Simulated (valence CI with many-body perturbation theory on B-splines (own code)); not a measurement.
# Fm³⁵⁺: magnetic and hyperfine properties of the levels

Computed by valence CI with perturbative core correlation (CI+MBPT): five valence electrons over a frozen Dirac-Fock core [Kr] 4d10 4f14, a basis of 11 s, 11 p, 10 d, 8 f, 5 g, 2 h functions for each j, with the one-electron correlation potential Σ1 (screened to all orders), the two-electron term Σ2, the three-electron term Σ3, Breit, model QED; selected single and double excitations, second order for the rest, scaled by the run's own slope (own B-spline code, finite nucleus).

The last digits are not significant, and no measured levels were compared; by estimate large intervals hold to a few tenths of a per cent, small ones and those within an open d or f shell to about a per cent. Among the levels kept, up to 260 cm⁻¹ of a level comes from second order outside the variational space, and about a tenth of that is noise between levels of different J, which matters for small intervals. The list stops below the first excitations out of the core.

A/g_I is the dipole constant over the nuclear g factor μ/I (μ in nuclear magnetons, uniformly magnetised nucleus), B/Q the quadrupole constant per barn. Both hold the static response of the core; the bare values leave it out. Large factors of s and p1/2 electrons are usually good to 5 to 10 %; those of open d and f shells near neutrality can be off by tens of per cent, and small factors of p3/2, d and f electrons come from cancelling terms and can be off by a factor of two or in sign, in half-filled shells by more. B is blank for J = 1/2, where it vanishes, and for nearly pure S terms. Energies count from the lowest level.

Levels are named by their leading jj configuration (3d3/2^4 stands for four electrons in 3d with j = 3/2), which in mixed levels can hold well under half, so a name can repeat and another be missing.

```
                     Level  E (eV)      g  A/g_I (MHz)  A/g_I bare  B/Q (MHz/b)  B/Q bare
(5s^2 5p1/2^2 5p3/2) J=3/2    0.00  1.348        44500       40800       101000     96500
(5s^2 5p1/2 5p3/2^2) J=3/2  118.00  1.462      -117000     -115000         9020      8640
(5s^2 5p1/2 5p3/2^2) J=5/2  121.79  1.197       208000      199000         89.0       119
(5s^2 5p1/2 5p3/2^2) J=1/2  126.74  0.661       859000      828000                       
(5s^2 5p1/2^2 5d3/2) J=3/2  129.82  0.788        22300       21300        17700     15900
(5s^2 5p1/2^2 5d5/2) J=5/2  156.28  1.206        12100       11400        10000      8180
(5s 5p1/2^2 5p3/2^2) J=5/2  202.64  1.471       498000      477000        25500     24500
(5s 5p1/2^2 5p3/2^2) J=1/2  213.23  2.059      2300000     2220000                       
(5s 5p1/2^2 5p3/2^2) J=3/2  214.18  1.184      -396000     -384000       -17900    -17200
```

The calculation behind this took 2.9 min (wall time) on one thread of Intel Xeon Platinum 8259CL (Skylake/Cascade Lake). The host was shared with other jobs.
